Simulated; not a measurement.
Neutral flerovium, 114 electrons, occupied as [Rn] 5f14 6d10 7s2 7p2 (a chosen configuration; the ground configuration is not known).

Method: scalar-relativistic Kohn-Sham, HCTH/407, spin-unpolarised, spherical densities, point nucleus; computed with a radial shooting solver on a logarithmic mesh with Libxc functionals.

Energy parts (Ry):
part                        energy
total                  -98913.6626
kinetic                136463.1088
electron-nucleus      -268794.4914
Hartree                 34880.3758
exchange-correlation    -1462.6558

Orbitals (lengths in bohr, moments of r in powers of bohr; r(max) is where P^2 peaks; r(90%) holds 90 % of the orbital's charge):
orbital  occ.  eigenvalue (Ry)    r(max)   <1/r>  r(90%)
1s          2        -14982.75  0.004912   203.4  0.0180
2s          2        -3082.289   0.03274   47.73  0.0626
2p          6        -2259.686   0.03108   32.16  0.0669
3s          2        -829.5706   0.09546   16.76   0.153
3p          6        -611.2748    0.1054   12.60   0.172
3d         10        -488.8358   0.08755   11.29   0.164
4s          2        -239.4087    0.2120   7.275   0.316
4p          6        -169.0502    0.2406   5.743   0.361
4d         10        -122.4997    0.2435   5.126   0.381
4f         14        -79.91530    0.2046   4.760   0.373
5s          2        -63.50277    0.4216   3.443   0.610
5p          6        -40.01924    0.4886   2.753   0.718
5d         10        -22.92936    0.5365   2.355   0.821
5f         14         -7.35897    0.5871   1.931    1.00
6s          2        -12.22042    0.8283   1.581    1.23
6p          6         -5.75771     1.014   1.199    1.57
6d         10         -1.29927     1.290  0.8440    2.28
7s          2         -1.18493     1.860  0.6031    3.08
7p          2         -0.23968     2.808  0.3463    5.76

The highest occupied level is 7p at -3.261 eV. The density falls to 0.001 e/bohr^3 at r = 4.83 bohr. Summed over all electrons, <r^2> = 94.68 bohr^2, which gives a Langevin (diamagnetic) susceptibility term of -75 x 10^-6 cm^3/mol.

The run behind this took 0.18 s of wall time on one thread (processor not recorded).
